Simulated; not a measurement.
Isolated molecules relaxed with PBE0-D4/def2-TZVP; ΔE leaves out vibrations. CCSD(T)/CBS is the MP2 limit (def2-TZVPP, def2-QZVPP) plus CCSD(T) − MP2 in def2-TZVPP, frozen cores. This one scheme is used for every species. DFT in def2-TZVPP. def2 core potentials past Kr. For Hf outer-core shells are correlated without core-valence functions, which leaves a few kJ/mol of doubt a bond. Each species was taken in one conformer, which may not be the lowest.

Reaction (ligand exchange at the Si–N bond): `O=C=N[SiH3]` + `C[O][Hf]([NH2])([OH])[OH]` → `C[O][Hf]([NH2])([OH])[O][SiH3]` + `N=C=O`

```csv
species,PBE0 energy (Eh)
`O=C=N[SiH3]`,-459.17853
`C[O][Hf]([NH2])([OH])[OH]`,-370.77495
`C[O][Hf]([NH2])([OH])[O][SiH3]`,-661.39490
`N=C=O`,-168.56873
```

**Question.** Work out ΔE.

**Answer.** ΔE = (-661.39490) + (-168.56873) − (-459.17853) − (-370.77495) = -0.01015 Eh = -6.4 kcal/mol. CCSD(T)/CBS gives -7.8 kcal/mol.

Largest T1 diagnostic among the species: 0.018.

Leaving LDA and LC-ωPBE aside and taking each functional with its dispersion term where it has one, the values, not all of them listed here, spread over 1.9 kcal/mol, from B97M-V to PBE0-D4.

Wall-clock times of runs on species here: PBE0-D4/def2-TZVP vibrational analysis (4 runs), 16 s to 2.5 min each. They ran on 2 threads of AMD EPYC 7R13 (where recorded), plus one NVIDIA H100 GPU for 2 of the runs. Some shared hosts and GPUs; development build.
